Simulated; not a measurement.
The numbers below are computed, except where a source is named.
Species: Rf II. Configuration: [Rn] 5f14 6d1 7s2. Level of theory: Dirac Kohn-Sham, BLYP, spin-unpolarised, spherical densities, finite nucleus; open shells are shared between the two j in proportion to 2j + 1; Fermi nuclear charge, rms radius 5.95 fm (estimated from 0.836 A^(1/3) + 0.57 fm) (a radial shooting solver on a logarithmic mesh with Libxc functionals).

Normalised radial functions P(r) = r R(r) (large component), r in bohr:

```
   r/bohr * 6d3/2, o 6d5/2 (the largest magnitude, 0.705, reaches the edge; | marks zero, & curves that meet)
 0.002343                             &
 0.002728                             &
 0.003201                             &
 0.003727                             &
 0.004373                             &
 0.005132                             &
 0.005974                             &
 0.007011                             &
 0.008228                             &
 0.009578                             &
  0.01124                             &
  0.01319                             &
  0.01536                             o*
  0.01802                             |&
  0.02115                             |&
  0.02462                             |o*
  0.02889                             | &
   0.0339                             | o*
  0.03947                             |  o*
  0.04632                             |   &
  0.05435                             |    &
  0.06327                             |    o*
  0.07425                             |    o*
  0.08644                             |    &
   0.1014                             |   &
    0.119                             |*o
   0.1386                           *o|
   0.1626                        *o   |
   0.1908                      *o     |
   0.2222                     *o      |
   0.2607                       &     |
    0.306                         o*  |
   0.3562                             |o*
    0.418                             |     o *
   0.4905                             |         o*
   0.5711                             |          o*
   0.6701                             |       *o
   0.7864                             | * o
   0.9155                       *  o  |
    1.074               *  o          |
    1.261        *  o                 |
    1.468    * o                      |
    1.722  * o                        |
    2.005  *o                         |
    2.353    &                        |
    2.761       o*                    |
    3.215           o*                |
    3.772               o*            |
    4.427                   o*        |
    5.154                      o *    |
    6.048                         o*  |
    7.097                           o*|
    8.262                            &|
    9.696                             &
```

6d3/2: eigenvalue -9.991 eV, 3 radial nodes at r = 0.128, 0.333, 0.818 bohr, <r> = 2.36 bohr, 90 % of the charge inside 3.67 bohr. 6d5/2: eigenvalue -8.888 eV, 3 radial nodes at r = 0.134, 0.346, 0.854 bohr, <r> = 2.54 bohr, 90 % of the charge inside 3.95 bohr.

Time and hardware: the run behind this took 0.28 s of wall time on one thread (processor not recorded).
